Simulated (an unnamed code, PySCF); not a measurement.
C₅H₈, SMILES C=C/C=C/C.

Geometry: B3LYP-D3(BJ)/def2-SVP. One conformer was computed; it need not be the lowest.

Vertical ionisation energy (IE) and electron affinity (EA) in eV. Rows of orbital energies are one-electron estimates. Where ΔSCF, EOM or ADC give a negative EA the extra electron is unbound and the value depends on the basis.

```csv
level,IE,EA
"−ε(HOMO), −ε(LUMO), ωB97X/def2-TZVP (PySCF)",8.64,-1.43
"−ε(HOMO), −ε(LUMO), PBE/def2-TZVP (PySCF)",…,…
"ΔSCF, PBE0/def2-TZVPD (unnamed code), final states of multiplicity 2 and 2",8.37,-1.06
"ΔSCF, PBE/def2-TZVPD (unnamed code), final states of multiplicity 2 and 2",8.36,-0.95
```

Some entries are withheld; supply them. (The exact figures need the calculation; the answer reports its results.)


- −ε(HOMO), −ε(LUMO), PBE/def2-TZVP (PySCF), IE: 5.48
- −ε(HOMO), −ε(LUMO), PBE/def2-TZVP (PySCF), EA: 1.61

What vertical singlet–triplet gap does ΔSCF give with PBE0/def2-TZVPD (unnamed code) and with PBE/def2-TZVPD (unnamed code)? (Estimate from the structure and the level; the computed values follow.)

3.12 and 3.13 eV (triplet above singlet where positive).
